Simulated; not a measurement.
Reactions of C6H12, SMILES `CC/C=C\CC`.

Isolated molecules relaxed with PBE0-D4/def2-TZVP; ΔE leaves out vibrations. CBS: MP2 limit from def2 TZ/QZ plus the TZ coupled-cluster correction, frozen cores. This one scheme is used for every species. Double bonds are as drawn, so ΔE can hold a change between cis and trans. Functionals use def2-TZVPP. One conformer a species, not always the lowest.

```tsv
reaction	CCSD(T)/CBS(def2) (kcal/mol)
`CC/C=C\CC` → `C/C=C(/C)CC`	-2.7
`CC/C=C\CC` + `CB(O)F` → `COB(C)F` + `C/C=C\CC`	14.5
`CC/C=C\CC` + `CC(=N)S` → `C/N=C(\C)S` + `C/C=C\CC`	?
`CC/C=C\CC` + `OBF` → `CB(O)F` + `C/C=C\CC`	-12.4
`CC/C=C\CC` + `N[SiH](N)F` → `CN[SiH](N)F` + `C/C=C\CC`	9.8
```

Question: Fill in the missing values. (An estimate is asked.)

Answer: Computed: `CC/C=C\CC` + `CC(=N)S` → `C/N=C(\C)S` + `C/C=C\CC`: +7.1 kcal/mol.

Largest T1 diagnostic: 0.013, for `CC(=N)S`.

Wall-clock times of runs on species here: PBE0-D4/def2-TZVP vibrational analysis (7 runs), 33 s to 4.2 min each. They ran on 2 to 4 threads of various AMD EPYC, Arm Neoverse and Intel Xeon processors (where recorded). Some shared hosts; development build.
